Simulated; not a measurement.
Reactions of C₂H₉BSSi, SMILES `B[Si](C)(C)S`.

Calculated with an electronic-structure code (gas phase, PBE0-D4/def2-TZVP geometries, no zero-point term in ΔE). CBS: MP2 limit from def2 TZ/QZ plus the TZ coupled-cluster correction, frozen cores. This one scheme is used for every species. Open shells (•) are unrestricted, without spin–orbit coupling. For Ti outer-core shells are correlated without core-valence functions, which leaves a few kJ/mol of doubt a bond. Scalar relativity is left out up to krypton. Each species was taken in one conformer, which may not be the lowest. Close contacts that the SMILES don't draw, and that count in the energies: S···B 2.08 Å in `B[Si](C)(C)S`; S···B 2.10 Å in `B[Si](C)(F)S`.

Q: Order these by ΔE at CCSD(T)/CBS, lowest first. (An estimate is asked.)
A. `B[Si](C)(C)S` → `BC` + `C[Si]S`
B. `B[Si](C)(C)S` + `[OH][Ti]([F])([SH])[Cl]` → `C[O][Ti]([F])([SH])[Cl]` + `B[SiH](C)S`
C. `B[Si](C)(C)S` + H–F → `B[Si](C)(C)F` + H₂S
D. `B[Si](C)(C)S` → `C[Si]C` + `BS`
E. `B[Si](C)(C)S` + `COC(F)S` → `C[Si](C)(S)S` + `BC(F)OC`
F. `B[Si](C)(C)S` + H–F → `B[Si](C)(F)S` + CH₄
G. `B[Si](C)(C)S` → `[BH2]`• + `C[Si](C)S`•
H. `B[Si](C)(C)S` + `CCC(C)(C)C` → `CC(C)C(C)(C)C` + `B[SiH](C)S`

A: F (-31.6 kcal/mol), E (-25.6 kcal/mol), C (-12.5 kcal/mol), H (+16.3 kcal/mol), B (+23.6 kcal/mol), A (+39.1 kcal/mol), D (+46.0 kcal/mol), G (+94.3 kcal/mol).

Largest T1 diagnostic: 0.025, for `[OH][Ti]([F])([SH])[Cl]`, so its coupled-cluster energy is less sure.

Wall times of runs on species here (2 to 23 atoms): PBE0-D4/def2-TZVP relaxation (20 runs), 0.6 s to 1.8 min each on 2 to 4 threads, plus one NVIDIA H100 GPU for 4 of the runs; PBE0-D4/def2-TZVP vibrational analysis (14 runs), 1.2 s to 5.8 min each on 2 to 4 threads. They ran on various AMD EPYC, Arm Neoverse and Intel Xeon processors (where recorded). Some hosts and some GPUs were shared, and the program was a development build.
